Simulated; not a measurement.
The numbers below are computed, except where a source is named.
All-electron atom: Cl16+ in 2s1 (not the ground configuration).

Code: a radial shooting solver on a logarithmic mesh with Libxc functionals. Model: scalar-relativistic Kohn-Sham, PBE, spin-polarised, spherical densities, finite nucleus; open shells are filled with parallel spins first; Fermi nuclear charge, rms radius 3.3654 fm.

Energy parts (eV):
part                     energy
total                  -990.934
kinetic                 996.551
electron-nucleus      -1984.333
Hartree                  35.092
exchange-correlation    -38.245

Orbitals (lengths in bohr, moments of r in powers of bohr; r(90%) holds 90 % of the orbital's charge):
| orbital | occ. | eigenvalue (eV) | <1/r> | <r^4> | r(90%) |
|---|---|---|---|---|---|
| 2s up | 1 | -966.3878 | 4.290 | 0.03340 | 0.532 |

The highest occupied level is 2s up at -966.39 eV. The electron density at the nucleus is 222.2 e/bohr^3 (large components only). The density falls to 0.001 e/bohr^3 at r = 0.94 bohr. The spin density at the nucleus is 222.2 e/bohr^3 (2s 222.2).

Empty levels of this run are not shown, since the potential may be unsettled where no density lies.

The calculation behind this took 0.1 s on one thread (processor not recorded).
